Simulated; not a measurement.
Values are calculated unless marked as measured or tabulated.
Hs14+, 94 electrons, occupied as [Rn] 5f8 (the NIST ground configuration).

Level of theory: scalar-relativistic Kohn-Sham, PBEsol, spin-polarised, spherical densities, point nucleus; open shells are filled with parallel spins first (spin-orbit coupling, left out, can overturn this in heavy ions) (a radial shooting solver on a logarithmic mesh with Libxc functionals).

Energy parts (eV):
| part | energy |
|---|---|
| total | -1157906.79 |
| kinetic | 1507332.48 |
| electron-nucleus | -3038217.38 |
| Hartree | 389751.76 |
| exchange-correlation | -16773.65 |

Orbitals (lengths in bohr, moments of r in powers of bohr; <r^-3> diverges for s and p1/2; r(90%) holds 90 % of the orbital's charge):
orbital  occ.  eigenvalue (eV)      <r>  <1/r>  <r^-3>  r(90%)
1s up       1        -175391.5  0.01044  173.8       -  0.0198
1s down     1        -175391.5  0.01044  173.8       -  0.0198
2s up       1        -35307.30  0.04388  40.91       -  0.0693
2s down     1        -35307.22  0.04388  40.91       -  0.0693
2p up       3        -27107.50  0.04360  29.83   97640  0.0717
2p down     3        -27107.40  0.04360  29.83   97640  0.0717
3s up       1        -9570.427   0.1143  14.65       -   0.169
3s down     1        -9568.800   0.1143  14.65       -   0.169
3p up       3        -7374.555   0.1232  11.65   25300   0.185
3p down     3        -7372.756   0.1232  11.65   25310   0.185
3d up       5        -5969.017   0.1133  10.55    2336   0.175
3d down     5        -5967.545   0.1133  10.55    2336   0.175
4s up       1        -2876.852   0.2440  6.407       -   0.349
4s down     1        -2875.743   0.2440  6.406       -   0.349
4p up       3        -2166.012   0.2718  5.272    7236   0.392
4p down     3        -2165.061   0.2718  5.272    7235   0.391
4d up       5        -1630.578   0.2805  4.732   627.1   0.413
4d down     5        -1629.499   0.2804  4.733   627.1   0.413
4f up       7        -1119.216   0.2673  4.384   147.1   0.407
4f down     7        -1117.596   0.2672  4.385   147.1   0.407
5s up       1        -924.0505   0.4832  3.028       -   0.679
5s down     1        -919.5655   0.4824  3.036       -   0.678
5p up       3        -687.6352   0.5532  2.512    2057   0.781
5p down     3        -682.2105   0.5525  2.517    2068   0.780
5d up       5        -492.2045   0.6190  2.166   159.9   0.887
5d down     5        -486.4793   0.6189  2.168   160.3   0.888
5f up       7        -308.0820   0.7162  1.796   28.93    1.06
5f down     1        -302.5700   0.7191  1.791   28.80    1.07
6s up       1        -352.9720   0.9362  1.472       -    1.30
6s down     1        -349.0862   0.9413  1.460       -    1.31
6p up       3        -277.7013    1.093  1.222   558.5    1.52
6p down     3        -275.0534    1.100  1.210   545.6    1.53

The highest occupied level is 6p down at -275.05 eV. For comparison, the ionisation energy in NIST's Atomic Spectra Database is 314 eV (theoretical). In exact Kohn-Sham theory the highest level is minus the ionisation energy, but local and semilocal functionals leave it too shallow, through self-interaction and a potential that decays too fast; potentials with the right tail come closer. Spin moment in Bohr magnetons: 6. The density falls to 0.001 e/bohr^3 at r = 2.27 bohr. Summed over all electrons, <r^2> = 24.56 bohr^2, which gives a Langevin (diamagnetic) susceptibility term of -19.4 x 10^-6 cm^3/mol.

Cost: the calculation behind this took 0.36 s of wall time on one thread (processor not recorded).
